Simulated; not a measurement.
Reactions of CH$_{7}$AlBFGe, SMILES `C[B]([GeH3])[AlH][F]`.

Gas-phase electronic energies from the program, PBE0-D4/def2-TZVP geometries. CBS: MP2 limit from def2 TZ/QZ plus the TZ coupled-cluster correction, frozen cores. This one scheme is used for every species, atoms too. Double bonds are as drawn, so ΔE can hold a change between cis and trans. Functionals use def2-TZVPP. No spin–orbit coupling; open shells (•) take unrestricted orbitals. Spin–orbit coupling would lower the free atoms: a little for Al, B, C, F; clearly for Ge. For Ge, Se outer-core shells are correlated without core-valence functions, so the limit isn't a true one: a few kJ/mol of doubt a bond, and 10 to 20 or more in all where bonds break to atoms. Scalar relativity is left out up to krypton. Each species was taken in one conformer, which may not be the lowest.

| reaction | ωB97M-V (kJ/mol) | PBE0-D4 (kJ/mol) | MP2/CBS(def2) (kJ/mol) | CCSD(T)/CBS(def2) (kJ/mol) |
| --- | --- | --- | --- | --- |
| `C[B]([GeH3])[AlH][F]` → `C[BH][AlH][F]` + `[GeH2]` | 159 | 182 | 186 | 173 |
| `C[B]([GeH3])[AlH][F]` + `CCS` → `[F][AlH][CH2]S` + `C[B](C)[GeH3]` | -77 | -67 | -77 | -70 |
| `C[B]([GeH3])[AlH][F]` + `N/C=C\F` → `N/C=[CH]/[AlH][F]` + `C[B](F)[GeH3]` | -291 | -279 | -302 | -286 |
| `C[B]([GeH3])[AlH][F]` → Al• + B• + C• + F• + Ge• + 7 H• | 3917 | 3905 | 3959 | 3930 |
| `C[B]([GeH3])[AlH][F]` + `ClCCCl` → `[F][AlH][CH2]CCl` + `C[B](Cl)[GeH3]` | -190 | -181 | -194 | -183 |
| `C[B]([GeH3])[AlH][F]` + `CBCl` → `C[B](Cl)[GeH3]` + `C[BH][AlH][F]` | 9 | 11 | 10 | 10 |
| `C[B]([GeH3])[AlH][F]` + H₂ → `C[BH][GeH3]` + `[F][AlH2]` | -48 | -37 | -43 | -42 |
| `C[B]([GeH3])[AlH][F]` + `C=C(O)[SiH3]` → `C=C([SiH3])[O][AlH][F]` + `C[BH][GeH3]` | -165 | -150 | -171 | -163 |
| `C[B]([GeH3])[AlH][F]` + `P[SeH]` → `C[B]([GeH3])[SeH]` + `[F][AlH][PH2]` | -153 | -154 | -168 | -159 |
| `C[B]([GeH3])[AlH][F]` + `CCN[SiH2]Cl` → `CC[N]([GeH3])[SiH2]Cl` + `C[BH][AlH][F]` | -7 | 3 | -13 | -7 |

Largest T1 diagnostic: 0.018, for Al•.

Wall times of runs on species here (2 to 16 atoms): PBE0-D4/def2-TZVPP single point (23 runs), 0.05 to 6 s each on 2 to 4 threads, plus one NVIDIA H100 GPU for one of the runs; PBE0-D4/def2-TZVP vibrational analysis (20 runs), 0.15 s to 4.2 min each on 2 to 4 threads, plus one NVIDIA H100 GPU for one of the runs. They ran on various AMD EPYC, Arm Neoverse and Intel Xeon processors (where recorded). Some hosts and some GPUs were shared, and the program was a development build.
